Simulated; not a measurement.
Fm I, configuration [Rn] 5f12 7s2.

Calculated with a radial shooting solver on a logarithmic mesh with Libxc functionals: Dirac Kohn-Sham, revPBE, spin-unpolarised, spherical densities, finite nucleus; open shells are shared between the two j in proportion to 2j + 1; Fermi nuclear charge, rms radius 5.89 fm (estimated from 0.836 A^(1/3) + 0.57 fm).

Energy parts (hartree):
| part | energy |
|---|---|
| total | -34881.7927 |
| kinetic | 44892.9197 |
| electron-nucleus | -92073.9228 |
| Hartree | 12860.7589 |
| exchange-correlation | -561.5485 |

Orbitals (lengths in bohr, moments of r in powers of bohr; r(max) is where P^2 peaks):
orbital     occ.  eigenvalue (hartree)    r(max)      <r^2>   <1/r>  small-component weight
1s1/2          2             -5223.534  0.006922  0.0002052   143.4                1.55e-01
2s1/2          2             -1007.895   0.04254   0.002977   37.03                3.72e-02
2p1/2          2             -976.2447   0.02952   0.002004   37.10                3.75e-02
2p3/2          4             -761.4111   0.03955   0.003160   25.12                3.05e-02
3s1/2          2             -260.9519    0.1207    0.01934   13.32                1.29e-02
3p1/2          2             -246.1291    0.1110    0.01719   13.26                1.29e-02
3p3/2          4             -195.5572    0.1307    0.02321   10.07                1.09e-02
3d3/2          4             -172.2048   0.09983    0.01722   9.977                1.07e-02
3d5/2          6             -162.4868    0.1049    0.01880   9.396                1.03e-02
4s1/2          2             -69.52995    0.2676    0.08817   5.717                4.85e-03
4p1/2          2             -62.60400    0.2626    0.08689   5.613                4.75e-03
4p3/2          4             -48.87661    0.2998     0.1125   4.525                3.96e-03
4d3/2          4             -37.93484    0.2864     0.1095   4.352                3.74e-03
4d5/2          6             -35.49722    0.2967     0.1173   4.147                3.55e-03
4f5/2          6             -21.07922    0.2476     0.1061   3.909                3.21e-03
4f7/2          8             -20.40220    0.2520     0.1097   3.832                3.13e-03
5s1/2          2             -15.92277    0.5444     0.3605   2.594                1.68e-03
5p1/2          2             -13.05606    0.5552     0.3838   2.484                1.58e-03
5p3/2          4              -9.50549    0.6292     0.4979   2.066                1.28e-03
5d3/2          4              -5.30653    0.6659     0.6023   1.847                1.06e-03
5d5/2          6              -4.78149    0.6890     0.6495   1.764                9.91e-04
5f5/2    5.14286              -0.21800    0.8174      1.522   1.229                5.20e-04
5f7/2    6.85714              -0.14612    0.8352      1.694   1.184                4.88e-04
6s1/2          2              -2.18293     1.143      1.767   1.074                4.03e-04
6p1/2          2              -1.33353     1.239      2.221  0.9500                3.20e-04
6p3/2          4              -0.79730     1.461      3.261  0.7617                2.16e-04
7s1/2          2              -0.14633     3.220      17.16  0.3234                3.59e-05

The highest occupied level is 5f7/2 at -3.976 eV. The electron density at the nucleus is 1.218e+07 e/bohr^3.

Timing: the run behind this took 0.16 s on one thread (processor not recorded).
